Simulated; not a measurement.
A short molecular-dynamics run on IrH(CO)4 (C4HIrO4).

```yaml
crystal:
  periodic: [false, false, false]
  atoms:
    - {symbol: Ir, position_ang: [-0.000730, 0.000357, 0.138122]}
    - {symbol: H, position_ang: [-0.007907, 0.004163, 1.780414]}
    - {symbol: C, position_ang: [0.006900, -0.002111, -1.842506]}
    - {symbol: O, position_ang: [0.010959, -0.002467, -2.995455]}
    - {symbol: C, position_ang: [1.930036, -0.018837, 0.389574]}
    - {symbol: O, position_ang: [3.066927, -0.030525, 0.605787]}
    - {symbol: C, position_ang: [-0.951618, 1.682870, 0.373221]}
    - {symbol: O, position_ang: [-1.511941, 2.674309, 0.579390]}
    - {symbol: C, position_ang: [-0.982291, -1.663751, 0.380425]}
    - {symbol: O, position_ang: [-1.560335, -2.643997, 0.591029]}
basis:
  gaussian: {orbitals: def2-SVP}
hamiltonian: {xc: {name: PBE}, dispersion: d3bjatm}
md: {timestep: 1 fs, n_steps: 20, ensemble: nve, temperature: 1000, initial_velocities: maxwell_boltzmann, seed: 914}
scf: {omitted_lower_state_checks: [starts]}
```

```sh
$ dft run in.yaml --threads 4 --pin off --events-out ev --progress --plain --max-ram 8704MiB
```

```csv
step,time (fs),potential energy (eV),kinetic (eV),T (K),conserved (eV)
0,0.0,-15173.8729,1.0341,1000,-15172.8388
1,1.0,-15173.8550,1.0166,983,-15172.8384
2,2.0,-15173.8081,0.9708,939,-15172.8372
3,3.0,-15173.7497,0.9136,883,-15172.8361
4,4.0,-15173.6980,0.8626,834,-15172.8355
5,5.0,-15173.6627,0.8270,800,-15172.8357
6,6.0,-15173.6399,0.8033,777,-15172.8366
7,7.0,-15173.6167,0.7793,754,-15172.8375
8,8.0,-15173.5791,0.7412,717,-15172.8379
9,9.0,-15173.5198,0.6822,660,-15172.8377
10,10.0,-15173.4429,0.6063,586,-15172.8367
11,11.0,-15173.3635,0.5280,511,-15172.8354
12,12.0,-15173.3005,0.4659,451,-15172.8346
13,13.0,-15173.2669,0.4322,418,-15172.8347
14,14.0,-15173.2611,0.4254,411,-15172.8357
15,15.0,-15173.2687,0.4318,418,-15172.8368
16,16.0,-15173.2713,0.4337,419,-15172.8376
17,17.0,-15173.2576,0.4201,406,-15172.8375
18,18.0,-15173.2288,0.3922,379,-15172.8367
19,19.0,-15173.1973,0.3617,350,-15172.8356
20,20.0,-15173.1793,0.3444,333,-15172.8349
```

Velocities are drawn at the set temperature; a run this short doesn't reach equilibrium.

In the def2 sets Ir takes a core potential; there is no spin–orbit coupling.

Frames (Å, forces in eV/Å):

```xyz
10
time=0.0 fs
Ir   -0.001    0.000    0.138    0.001   -0.002   -0.012
H    -0.008    0.004    1.780    0.000   -0.001    0.018
C     0.007   -0.002   -1.843    0.001    0.000    0.013
O     0.011   -0.002   -2.995    0.000   -0.001   -0.014
C     1.930   -0.019    0.390   -0.011   -0.001   -0.007
O     3.067   -0.031    0.606    0.011    0.001    0.004
C    -0.952    1.683    0.373    0.004   -0.007   -0.006
O    -1.512    2.674    0.579   -0.006    0.011    0.005
C    -0.982   -1.664    0.380    0.006    0.010   -0.007
O    -1.560   -2.644    0.591   -0.007   -0.011    0.005
10
time=1.0 fs
Ir    0.000    0.002    0.137    0.114   -0.175    0.090
H     0.002    0.006    1.779   -0.053    0.038    0.063
C     0.019   -0.022   -1.835   -0.106    0.206   -0.042
O     0.009   -0.005   -2.987    0.049   -0.081   -0.124
C     1.929   -0.029    0.397    0.465    0.165    0.030
O     3.073   -0.026    0.599   -0.481   -0.069   -0.055
C    -0.964    1.685    0.372    0.604   -0.931   -0.193
O    -1.513    2.670    0.588   -0.514    0.853    0.176
C    -0.978   -1.663    0.370   -0.645   -0.859    0.277
O    -1.571   -2.644    0.591    0.568    0.853   -0.222
10
time=2.0 fs
Ir    0.000    0.004    0.136    0.224   -0.353    0.210
H     0.012    0.008    1.777   -0.106    0.076    0.098
C     0.032   -0.041   -1.827   -0.211    0.409   -0.150
O     0.007   -0.008   -2.978    0.097   -0.159   -0.189
C     1.928   -0.038    0.404    0.892    0.334    0.048
O     3.079   -0.022    0.592   -0.929   -0.145   -0.095
C    -0.977    1.686    0.372    1.128   -1.742   -0.372
O    -1.515    2.666    0.597   -0.949    1.589    0.340
C    -0.974   -1.663    0.359   -1.200   -1.552    0.533
O    -1.581   -2.644    0.591    1.054    1.543   -0.422
10
time=3.0 fs
Ir    0.001    0.006    0.135    0.327   -0.534    0.351
H     0.021    0.011    1.777   -0.155    0.111    0.119
C     0.044   -0.060   -1.819   -0.313    0.605   -0.299
O     0.005   -0.011   -2.969    0.145   -0.237   -0.216
C     1.928   -0.048    0.412    1.211    0.494    0.040
O     3.084   -0.019    0.585   -1.276   -0.222   -0.109
C    -0.988    1.686    0.370    1.490   -2.274   -0.501
O    -1.517    2.664    0.606   -1.229    2.059    0.455
C    -0.972   -1.664    0.349   -1.604   -2.000    0.736
O    -1.590   -2.643    0.590    1.403    1.998   -0.576
10
time=4.0 fs
Ir    0.001    0.008    0.134    0.421   -0.718    0.514
H     0.028    0.015    1.778   -0.201    0.143    0.120
C     0.056   -0.079   -1.812   -0.409    0.790   -0.469
O     0.003   -0.014   -2.961    0.192   -0.313   -0.221
C     1.928   -0.057    0.419    1.379    0.635    0.004
O     3.089   -0.015    0.578   -1.484   -0.292   -0.096
C    -0.998    1.684    0.369    1.630   -2.405   -0.541
O    -1.519    2.662    0.615   -1.294    2.142    0.484
C    -0.970   -1.666    0.340   -1.820   -2.174    0.873
O    -1.599   -2.641    0.589    1.586    2.192   -0.668
10
time=5.0 fs
Ir    0.001    0.010    0.133    0.501   -0.898    0.697
H     0.033    0.021    1.780   -0.242    0.170    0.101
C     0.067   -0.097   -1.804   -0.498    0.960   -0.633
O     0.001   -0.017   -2.953    0.236   -0.385   -0.224
C     1.930   -0.065    0.427    1.374    0.748   -0.056
O     3.092   -0.011    0.571   -1.530   -0.349   -0.060
C    -1.007    1.680    0.367    1.539   -2.107   -0.473
O    -1.523    2.662    0.625   -1.139    1.811    0.406
C    -0.970   -1.671    0.331   -1.831   -2.068    0.932
O    -1.606   -2.637    0.588    1.588    2.118   -0.689
10
time=6.0 fs
Ir    0.002    0.011    0.132    0.568   -1.072    0.893
H     0.036    0.028    1.783   -0.276    0.191    0.064
C     0.078   -0.114   -1.798   -0.577    1.112   -0.768
O    -0.001   -0.020   -2.944    0.277   -0.450   -0.245
C     1.933   -0.073    0.434    1.192    0.828   -0.137
O     3.095   -0.008    0.564   -1.411   -0.387   -0.004
C    -1.014    1.675    0.364    1.267   -1.455   -0.304
O    -1.527    2.663    0.635   -0.810    1.140    0.228
C    -0.972   -1.677    0.323   -1.630   -1.688    0.907
O    -1.613   -2.632    0.586    1.400    1.781   -0.633
10
time=7.0 fs
Ir    0.003    0.013    0.131    0.621   -1.232    1.094
H     0.037    0.037    1.786   -0.303    0.205    0.014
C     0.089   -0.130   -1.792   -0.644    1.242   -0.853
O    -0.002   -0.024   -2.936    0.312   -0.507   -0.301
C     1.937   -0.080    0.441    0.847    0.874   -0.230
O     3.097   -0.004    0.557   -1.140   -0.403    0.062
C    -1.021    1.668    0.362    0.893   -0.597   -0.068
O    -1.532    2.664    0.645   -0.387    0.273   -0.018
C    -0.975   -1.684    0.316   -1.226   -1.056    0.798
O    -1.619   -2.626    0.584    1.027    1.199   -0.499
10
time=8.0 fs
Ir    0.003    0.015    0.130    0.660   -1.374    1.291
H     0.034    0.047    1.790   -0.323    0.213   -0.041
C     0.099   -0.145   -1.787   -0.696    1.349   -0.875
O    -0.004   -0.028   -2.929    0.338   -0.551   -0.404
C     1.942   -0.087    0.448    0.376    0.890   -0.327
O     3.098   -0.002    0.550   -0.747   -0.399    0.132
C    -1.027    1.661    0.359    0.503    0.306    0.194
O    -1.537    2.666    0.654    0.047   -0.630   -0.291
C    -0.979   -1.693    0.309   -0.648   -0.218    0.611
O    -1.624   -2.619    0.581    0.490    0.414   -0.291
10
time=9.0 fs
Ir    0.004    0.016    0.129    0.687   -1.491    1.477
H     0.028    0.060    1.793   -0.336    0.214   -0.096
C     0.109   -0.160   -1.782   -0.733    1.433   -0.833
O    -0.005   -0.032   -2.921    0.354   -0.583   -0.554
C     1.947   -0.093    0.455   -0.167    0.883   -0.419
O     3.099    0.001    0.543   -0.282   -0.377    0.198
C    -1.032    1.654    0.357    0.163    1.116    0.440
O    -1.542    2.667    0.664    0.427   -1.439   -0.551
C    -0.983   -1.701    0.303    0.043    0.738    0.369
O    -1.629   -2.612    0.579   -0.156   -0.494   -0.030
10
time=10.0 fs
Ir    0.004    0.018    0.128    0.699   -1.582    1.644
H     0.019    0.075    1.795   -0.341    0.209   -0.142
C     0.118   -0.173   -1.778   -0.753    1.495   -0.736
O    -0.006   -0.037   -2.914    0.359   -0.601   -0.746
C     1.951   -0.098    0.462   -0.709    0.864   -0.498
O     3.099    0.004    0.536    0.188   -0.347    0.252
C    -1.038    1.648    0.354   -0.085    1.744    0.640
O    -1.547    2.668    0.674    0.714   -2.067   -0.768
C    -0.987   -1.709    0.297    0.748    1.678    0.110
O    -1.634   -2.605    0.576   -0.819   -1.393    0.245
10
time=11.0 fs
Ir    0.005    0.019    0.128    0.696   -1.644    1.788
H     0.007    0.092    1.796   -0.340    0.198   -0.176
C     0.126   -0.185   -1.775   -0.759    1.537   -0.602
O    -0.006   -0.042   -2.907    0.354   -0.608   -0.964
C     1.956   -0.102    0.468   -1.169    0.846   -0.558
O     3.100    0.006    0.529    0.586   -0.318    0.290
C    -1.043    1.644    0.353   -0.220    2.141    0.774
O    -1.551    2.667    0.683    0.887   -2.469   -0.923
C    -0.991   -1.716    0.292    1.334    2.430   -0.108
O    -1.639   -2.600    0.574   -1.370   -2.113    0.479
10
time=12.0 fs
Ir    0.006    0.021    0.127    0.677   -1.679    1.906
H    -0.008    0.111    1.796   -0.332    0.183   -0.193
C     0.134   -0.195   -1.772   -0.751    1.563   -0.454
O    -0.007   -0.047   -2.901    0.341   -0.607   -1.187
C     1.959   -0.106    0.473   -1.470    0.842   -0.598
O     3.101    0.008    0.523    0.840   -0.301    0.312
C    -1.049    1.641    0.352   -0.233    2.288    0.830
O    -1.555    2.665    0.691    0.942   -2.628   -1.002
C    -0.994   -1.720    0.286    1.667    2.830   -0.227
O    -1.646   -2.595    0.571   -1.680   -2.490    0.612
10
time=13.0 fs
Ir    0.006    0.022    0.127    0.640   -1.691    1.997
H    -0.027    0.131    1.793   -0.318    0.163   -0.192
C     0.141   -0.205   -1.769   -0.734    1.577   -0.319
O    -0.007   -0.053   -2.895    0.323   -0.601   -1.391
C     1.961   -0.109    0.479   -1.563    0.861   -0.619
O     3.102    0.010    0.516    0.902   -0.304    0.321
C    -1.054    1.640    0.351   -0.127    2.180    0.802
O    -1.558    2.661    0.699    0.878   -2.540   -0.999
C    -0.995   -1.722    0.280    1.662    2.786   -0.205
O    -1.653   -2.592    0.570   -1.663   -2.431    0.606
10
time=14.0 fs
Ir    0.007    0.023    0.126    0.589   -1.681    2.061
H    -0.048    0.153    1.789   -0.299    0.139   -0.174
C     0.148   -0.213   -1.767   -0.711    1.584   -0.220
O    -0.007   -0.059   -2.890    0.305   -0.594   -1.553
C     1.962   -0.111    0.483   -1.437    0.906   -0.627
O     3.104    0.012    0.510    0.762   -0.331    0.322
C    -1.060    1.640    0.352    0.093    1.828    0.687
O    -1.560    2.655    0.706    0.700   -2.214   -0.911
C    -0.995   -1.722    0.274    1.319    2.317   -0.041
O    -1.661   -2.590    0.568   -1.320   -1.954    0.457
10
time=15.0 fs
Ir    0.008    0.024    0.126    0.525   -1.655    2.098
H    -0.073    0.177    1.783   -0.274    0.111   -0.142
C     0.154   -0.220   -1.765   -0.686    1.585   -0.173
O    -0.007   -0.065   -2.887    0.290   -0.589   -1.657
C     1.961   -0.113    0.487   -1.124    0.974   -0.626
O     3.107    0.013    0.504    0.447   -0.379    0.321
C    -1.066    1.642    0.352    0.413    1.254    0.488
O    -1.563    2.649    0.713    0.419   -1.667   -0.739
C    -0.994   -1.721    0.267    0.724    1.551    0.229
O    -1.670   -2.590    0.567   -0.733   -1.185    0.201
10
time=16.0 fs
Ir    0.009    0.025    0.126    0.452   -1.614    2.111
H    -0.100    0.201    1.775   -0.245    0.080   -0.101
C     0.159   -0.225   -1.763   -0.661    1.581   -0.185
O    -0.007   -0.072   -2.884    0.279   -0.588   -1.692
C     1.960   -0.114    0.491   -0.685    1.054   -0.622
O     3.110    0.014    0.498    0.020   -0.439    0.322
C    -1.072    1.646    0.354    0.811    0.504    0.215
O    -1.565    2.641    0.719    0.053   -0.943   -0.493
C    -0.992   -1.718    0.261    0.010    0.662    0.548
O    -1.680   -2.590    0.566   -0.033   -0.296   -0.104
10
time=17.0 fs
Ir    0.010    0.026    0.126    0.372   -1.563    2.103
H    -0.129    0.227    1.767   -0.211    0.043   -0.058
C     0.164   -0.229   -1.761   -0.639    1.571   -0.251
O    -0.007   -0.079   -2.882    0.276   -0.590   -1.658
C     1.958   -0.114    0.494   -0.201    1.132   -0.618
O     3.112    0.015    0.493   -0.445   -0.502    0.327
C    -1.076    1.649    0.355    1.248   -0.342   -0.105
O    -1.566    2.632    0.725   -0.363   -0.116   -0.197
C    -0.990   -1.714    0.256   -0.691   -0.188    0.857
O    -1.690   -2.591    0.565    0.654    0.554   -0.401
10
time=18.0 fs
Ir    0.010    0.027    0.126    0.286   -1.503    2.075
H    -0.161    0.252    1.758   -0.171    0.002   -0.017
C     0.168   -0.232   -1.760   -0.619    1.554   -0.359
O    -0.006   -0.087   -2.881    0.279   -0.593   -1.563
C     1.957   -0.113    0.497    0.255    1.194   -0.613
O     3.115    0.016    0.487   -0.877   -0.555    0.337
C    -1.080    1.652    0.356    1.669   -1.167   -0.431
O    -1.569    2.624    0.731   -0.775    0.700    0.108
C    -0.989   -1.711    0.251   -1.280   -0.884    1.115
O    -1.699   -2.591    0.563    1.232    1.253   -0.650
10
time=19.0 fs
Ir    0.011    0.028    0.126    0.193   -1.438    2.030
H    -0.194    0.278    1.749   -0.123   -0.044    0.013
C     0.172   -0.234   -1.758   -0.602    1.526   -0.490
O    -0.005   -0.095   -2.882    0.288   -0.595   -1.424
C     1.955   -0.111    0.499    0.619    1.227   -0.608
O     3.117    0.016    0.482   -1.216   -0.590    0.349
C    -1.083    1.655    0.357    2.002   -1.824   -0.705
O    -1.571    2.616    0.737   -1.111    1.361    0.363
C    -0.989   -1.708    0.247   -1.693   -1.362    1.297
O    -1.707   -2.590    0.562    1.644    1.739   -0.826
10
time=20.0 fs
Ir    0.012    0.029    0.126    0.093   -1.369    1.970
H    -0.228    0.303    1.740   -0.069   -0.095    0.031
C     0.176   -0.235   -1.758   -0.585    1.485   -0.622
O    -0.004   -0.103   -2.883    0.299   -0.591   -1.259
C     1.954   -0.108    0.501    0.849    1.224   -0.600
O     3.118    0.016    0.477   -1.423   -0.600    0.361
C    -1.083    1.656    0.358    2.175   -2.178   -0.866
O    -1.574    2.609    0.743   -1.303    1.733    0.512
C    -0.990   -1.706    0.244   -1.899   -1.594    1.390
O    -1.715   -2.588    0.559    1.862    1.985   -0.916
```

It took 55 s on 4 threads of Intel Xeon Platinum 8259CL on a shared host.
